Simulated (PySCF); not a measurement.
Compound: C3H8BNO2.
SMILES with atom numbers: `[CH2:1]=[N:2][B:3]([O:4][CH3:5])[O:6][CH3:7]` (hydrogens: H8, H9 on C1; H10, H11, H12 on C5; H13, H14, H15 on C7)

Torsions of this conformer, `[CH2:1]=[N:2][B:3]([O:4][CH3:5])[O:6][CH3:7]`: C1–N2–B3–O4 65°, N2–B3–O4–C5 173°, N2–B3–O6–C7 4°.

The closed-shell ground state was solved at several levels (PySCF, density fitting, gas phase, non-relativistic). Isolated species at its PBE0-D3(BJ)/def2-SVP geometry (one conformer only).

| level | basis functions | HOMO (eV) | LUMO (eV) | gap (eV) | dipole (D) |
| --- | --- | --- | --- | --- | --- |
| B3LYP/pcJ-1 | 269 | -6.87 | -0.92 | 5.95 | 1.46 |
| CAM-B3LYP/pcSseg-2 | 364 | -8.59 | 0.38 | 8.97 | 1.45 |
| PBE0/pcSseg-1 | 159 | -7.10 | -0.68 | 6.42 | 1.50 |

(1) Estimate the row for CAM-B3LYP/def2-SVPD, a basis of 210 functions; the other rows only guide the guess.

(2) How far do the dipole and the HOMO energy spread over the levels?

Results:

(1) HOMO -8.61 eV, LUMO 0.37 eV, gap 8.98 eV, dipole 1.44 D.

(2) The dipole runs from 1.44 to 1.50 D (mean 1.46 D) and the HOMO from -8.61 to -6.87 eV.

Wall-clock times with 15 atoms in the input: PBE0/pcSseg-1 NMR shielding, 32 s; B3LYP/pcJ-1 indirect spin-spin coupling, 1.8 min; CAM-B3LYP/pcSseg-2 NMR shielding, 2.7 min; TDDFT CAM-B3LYP/def2-SVPD, 5 min. They ran on one thread of Arm Neoverse N1. This isn't a like-for-like benchmark. The hosts were shared with other jobs.
